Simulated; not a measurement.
Consider the ligand exchange at the Al–C bond: `N/C(Cl)=[CH]/[AlH2]` + `[SiH3][AlH][SH]` → `[AlH2][S][AlH][SiH3]` + `C=C(N)Cl`.

Calculated with an electronic-structure code (gas phase, PBE0-D4/def2-TZVP geometries, no zero-point term in ΔE). CCSD(T)/CBS adds triple-zeta CCSD(T) − MP2 to the extrapolated MP2 energy (def2 sets, frozen cores). DFT in def2-TZVPP. B3LYP here is the variant with VWN-RPA as its local correlation; programs differ in this. One conformer a species, not always the lowest. Close contacts that the SMILES don't draw, and that count in the energies: H···Al 2.01 Å in `[AlH2][S][AlH][SiH3]`.

```
             level  ΔE (kJ/mol)  difference from CCSD(T)/CBS
            PBE-D4       -100.4                          1.8
           PBE0-D4       -104.4                         -2.2
          B3LYP-D4        -89.8                         12.4
           ωB97X-V        -97.0                          5.2
           ωB97M-V       -100.2                          2.0
            B2PLYP        -88.9                         13.3
               PBE        -96.2                          6.0
              PBE0       -100.9                          1.3
             B3LYP        -82.8                         19.4
     HF/def2-TZVPP        -81.0                         21.2
    MP2/def2-TZVPP        -98.9                          3.3
CCSD(T)/def2-TZVPP        -97.9                          4.3
     HF/def2-QZVPP        -81.0                         21.2
    MP2/def2-QZVPP       -101.4                          0.8
SCS-MP2/def2-QZVPP        -96.8                          5.4
    CCSD/CBS(def2)        -99.6                          2.6
       CCSD(T)/CBS       -102.2                            0
```

Largest T1 diagnostic among the species: 0.013.

The D4 term adds −7.0 kJ/mol with B3LYP and −3.5 kJ/mol with PBE0; it sums over pairs of atoms, weighted by their polarisabilities, and B3LYP, whose exchange is more repulsive, gets the larger term. From PBE to PBE0 (25 % exact exchange), in def2-TZVPP and without D4, ΔE moves by −4.7 kJ/mol. In def2-TZVPP, CCSD(T) changes the Hartree–Fock value by −16.9 kJ/mol (the triples alone add −2.6 kJ/mol) and MP2 changes it by −17.9 kJ/mol.

CCSD(T)/CBS has its own doubt, a few kJ/mol and more with outer-core shells, so smaller differences from it don't rank the levels.

Wall-clock times of runs on species here (8 to 10 atoms): PBE-D4/def2-TZVPP single point (4 runs), 2.1 to 6 s each on 2 to 4 threads; B3LYP-D4/def2-TZVPP single point (4 runs), 3.6 to 13 s each on 2 to 4 threads; B97M-V/def2-TZVPP single point (3 runs), 8.5 to 20 s each on 2 threads; wB97M-V/def2-TZVPP single point (4 runs), 9 to 29 s each on 2 to 4 threads; PBE0-D4/def2-TZVP relaxation (4 runs), 15 s to 2.3 min each on 2 to 4 threads; PBE0-D4/def2-TZVP vibrational analysis (3 runs), 68 s to 4.4 min each on 2 threads. They ran on Arm Neoverse V1 or Arm Neoverse V2. The hosts were shared, so the times are rough. The program was a development build.
